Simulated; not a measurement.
# Ligand exchange: BH2(CH3) + CH6O3Sn → BH2(OH) + C2H8O2Sn

Species: BH2(CH3), singlet; CH6O3Sn `C[O][SnH]([OH])[OH]`, singlet; BH2(OH), singlet; C2H8O2Sn `C[O][SnH]([CH3])[OH]`, singlet. The partners trade CH3 for OH: B–CH3 and Sn–OH bonds give way to B–OH and Sn–CH3.

Shapes, held fixed at every level: PBE0-D4/def2-TZVP. Flexible molecules stand in one conformer, not always the lowest. Programs: an electronic-structure code. Electronic energies: no zero-point or thermal term.

```csv
level,kind,ΔE (kJ/mol),less CCSD(T)/def2-TZVPP
HF/def2-TZVPP,Hartree–Fock,-93.8,+9.1
B3LYP-D4/def2-TZVPP,global hybrid,-99.8,+3.1
PBE0-D4/def2-TZVPP,global hybrid,-100.7,+2.2
wB97M-V/def2-TZVPP,range-separated hybrid,-99.5,+3.4
B2PLYP/def2-TZVPP,double hybrid,-99.5,+3.4
MP2/def2-TZVPP,perturbation theory,-104.0,-1.1
CCSD/def2-TZVPP,coupled cluster or CI,-102.0,+0.9
CCSD(T)/def2-TZVPP,coupled cluster or CI,-102.9,0.0
```

The highest level, CCSD(T)/def2-TZVPP, gives ΔE = -102.9 kJ/mol; the levels span -104.0 to -93.8. The column of differences is taken from that level and isn't an error. No measured value is set beside it here. For atoms past krypton def2 sets carry core potentials with scalar relativity. Correlated rows may include outer-core shells of Sn, which these sets cover unevenly.

Run times: 23 timed runs behind this (inputs of 5 to 13 atoms) needed 0.65 s to 2.4 min of wall time each (median 3.8 s), on 2 to 4 threads of AMD EPYC 7R13 or Intel Xeon Platinum 8581C (where recorded), plus one NVIDIA H100 GPU for 5 of the runs. Some hosts and some GPUs were shared, and the program was a development build.
